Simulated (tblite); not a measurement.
Start geometry of `O=[S@@]1C=CC2C[C]1C2` [radical] from a force field or distance geometry (Å):
```
atom  x, y, z in Å
O1     0.417    2.686   -0.137
S2     0.645    1.558    0.873
C3     1.712    0.407   -0.019
C4     1.135   -0.625   -0.675
C5    -0.319   -0.832   -0.376
C6    -1.178    0.379   -0.546
C7    -0.955    0.694    0.945
C8    -0.656   -0.797    1.079
H9     2.797    0.555   -0.049
H10    1.700   -1.271   -1.330
H11   -0.714   -1.669   -0.971
H12   -2.276    0.129   -0.623
H13   -0.846    1.169   -1.221
H14   -1.618   -1.337    1.248
H15    0.152   -1.037    1.780
```

Question: What comes out of this run: tblite, GFN2-xTB geometry optimisation, gas phase?

Answer: 
```
atom  x, y, z in Å
O1     0.5617    2.8031    0.1720
S2     0.6906    1.6001    0.9974
C3     1.6430    0.4226   -0.0720
C4     1.0767   -0.6247   -0.6408
C5    -0.3693   -0.9252   -0.4092
C6    -1.1852    0.3768   -0.6246
C7    -0.8287    0.6622    0.8093
C8    -0.6587   -0.8024    1.1108
H9     2.6684    0.7195   -0.2081
H10    1.6340   -1.2891   -1.2890
H11   -0.7152   -1.8252   -0.9175
H12   -2.2425    0.1750   -0.7838
H13   -0.8261    1.0956   -1.3594
H14   -1.5878   -1.2965    1.3918
H15    0.1347   -1.0837    1.8010
```

The energy falls by 83.8 kJ/mol over 44 L-BFGS steps, the largest force on an atom goes from 3.26 to 0.006 eV/Å, and the atoms move by 0.163 Å rms after alignment. The bond that changes most is O1=S2 (ends: oxygen bonded to S; sulfur bonded to 2 C and O), which shortens by 0.066 Å. Bonds longer at the end by more than 0.005 Å: 3 of 16; shorter: 10. Among the angles that change most is S2–C7–C6, from 100.7° to 113.5°. Among the dihedrals that turn most is C3–S2–C7–C8, from 35° to 51°. Rotational constants go from 3091, 2002, 1654 to 3300, 1825, 1577 MHz. The orientation of the end geometry is arbitrary; only internal coordinates are fixed.

Its GFN2-xTB frequencies are all real (lowest 121 cm⁻¹).

These are computed values.

Wall times with 15 atoms in the input: GFN2-xTB geometry optimisation, 0.88 s; GFN2-xTB harmonic vibrations run, 1.5 s. They ran on one thread of Intel Xeon at 2.5 GHz. Each time covers all that its run computed. The hosts were shared, so the times are rough.
